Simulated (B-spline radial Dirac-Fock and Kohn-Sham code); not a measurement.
Binding energies of Lr¹⁷⁺ at several levels of theory

System: lawrencium as Lr¹⁷⁺, [Xe] 4f14 5d10 5f6 6s2.

The density-functional columns are spherical, spin-unpolarised Dirac-Kohn-Sham results without Breit or QED terms: −ε is minus the orbital energy of the initial state and ΔSCF the difference of two total energies. The reference in the last column comes from relaxed Dirac-Fock hole states (ΔSCF) with Breit and QED corrections and a finite nucleus. All numbers are from a radial finite-basis atomic code, in eV; a selection of levels is shown. The Kohn-Sham columns are given as differences from the reference. For the 1s level of heavy atoms much of the gap between ΔSCF and the reference is the Breit and QED part, -1104.3 eV here; for other levels the error of the functional can be larger.

```tsv
level	LDA −ε − DF	LDA ΔSCF − DF	Dirac-Fock
1s	+168.8	+1117.4	153335.9
2s	-190.1	+2.5	30470.8
2p1/2	-89.1	+166.5	29481.0
2p3/2	-167.3	+15.8	22736.4
3s	-139.0	-75.4	8313.9
3p1/2	-107.3	-38.0	7860.4
3p3/2	-113.6	-56.2	6248.9
3d3/2	-87.4	-18.9	5557.2
3d5/2	-92.0	-27.2	5258.4
4s	-87.4	-55.9	2559.3
4p1/2	-74.1	-42.2	2346.6
4p3/2	-72.4	-44.0	1898.6
4d3/2	-56.5	-27.4	1568.0
4d5/2	-56.2	-28.0	1489.8
4f5/2	-33.6	-3.6	1052.8
4f7/2	-34.2	-4.7	1031.4
5s	-37.9	-19.4	881.1
5p1/2	-30.5	-12.3	788.5
5p3/2	-32.3	-15.7	666.7
5d3/2	-19.6	-3.8	527.1
5d5/2	-19.9	-4.5	508.2
5f	-11.2	+2.7	347.1
6s	-3.8	+7.3	376.1
```

Values without a named source are computed, but for edge energies of neutral atoms, which are taken from tables.
